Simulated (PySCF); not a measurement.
This PySCF input asks for the NMR shieldings of SMILES [SiH2](C(Cl)Cl)[GeH2][CH](Cl)Cl, C2H6Cl4GeSi; the geometry comes from GFN2-xTB.

```python
import basis_set_exchange as bse
import numpy as np
from pyscf import gto, dft
from pyscf.prop import nmr

atoms = """
Cl    2.553151    0.194286    1.644444
C     2.512201    0.288233   -0.125821
Cl    2.650119   -1.344642   -0.799345
Si    0.771937    0.949823   -0.606736
Ge   -0.597525   -0.749406    0.279313
C    -2.511802   -0.229255    0.033669
Cl   -3.518114   -1.377373    0.920981
Cl   -2.709276    1.403127    0.697302
H     3.382521    0.853031   -0.447400
H     0.746228    1.040056   -2.068851
H     0.642404    2.268381    0.010686
H    -0.518292   -2.124000   -0.335287
H    -0.511188   -0.974764    1.759108
H    -2.893042   -0.197971   -0.984230
"""
names = dict.fromkeys(["Cl", "C", "Si", "Ge", "H"], "pcSseg-1")
basis = {el: gto.basis.parse(bse.get_basis(n, elements=[el], fmt="nwchem")) for el, n in names.items()}
mol = gto.M(atom=atoms, basis=basis, charge=0, verbose=0)
mf = dft.RKS(mol, xc="PBE0")
mf.grids.level = 2
mf.grids.alignment = dft.numint.BLKSIZE   # the property module wants whole blocks of grid points
mf.conv_tol = 1e-9
mf.kernel()

calc = nmr.RKS(mf)   # GIAO
C = mf.mo_coeff
Co = C[:, mf.mo_occ > 0]
resp = mf.gen_response(singlet=True, hermi=2)
def vind(x):   # induced exchange potential for any number of trial vectors
    d = np.einsum("pi,xij,qj->xpq", C, 2 * x.reshape(-1, C.shape[1], Co.shape[1]), Co, optimize=True)
    return np.einsum("xpq,pi,qj->xij", resp(d - d.transpose(0, 2, 1)), C, Co, optimize=True).ravel()
mo1, _ = nmr.rhf.solve_mo1(calc, with_cphf=vind)
sigma = calc.kernel(mo1)
for i, s in enumerate(sigma):   # ppm
    w = np.linalg.eigvalsh((s + s.T) / 2)
    print("%2d %-2s iso %8.1f  s11 %8.1f  s22 %8.1f  s33 %8.1f" % (i, mol.atom_pure_symbol(i), w.mean(), *w))
```

**Question.** Give the expected output.

**Answer.** 
```
 0 Cl iso    700.7  s11    417.8  s22    701.3  s33    983.0
 1 C  iso    117.0  s11     75.5  s22    133.7  s33    141.7
 2 Cl iso    695.1  s11    429.8  s22    679.2  s33    976.4
 3 Si iso    390.5  s11    345.9  s22    383.5  s33    442.0
 4 Ge iso   1493.8  s11   1371.8  s22   1448.7  s33   1661.1
 5 C  iso    115.4  s11     71.7  s22    136.5  s33    137.9
 6 Cl iso    699.0  s11    429.6  s22    666.7  s33   1000.6
 7 Cl iso    707.9  s11    425.1  s22    704.4  s33    994.3
 8 H  iso     26.0  s11     20.8  s22     25.4  s33     31.9
 9 H  iso     27.2  s11     22.9  s22     25.6  s33     33.1
10 H  iso     27.1  s11     22.6  s22     26.2  s33     32.4
11 H  iso     26.9  s11     18.6  s22     24.7  s33     37.5
12 H  iso     27.0  s11     19.7  s22     25.5  s33     35.9
13 H  iso     26.1  s11     22.3  s22     25.7  s33     30.3
```

These numbers come from an equivalent density-fitted implementation of the same equations, which agrees with the script to about 0.01 ppm for H and up to a few tenths of a ppm for heavy atoms, so last digits may differ.

Relativistic effects, spin–orbit coupling among them, are left out; they matter for Ge and for the light atoms bonded to it.

Size and cost of the density-fitted run: 225 basis functions, 96 s wall time on 1 thread of an Arm Neoverse N1, shared host; peak memory 0.98 GiB.
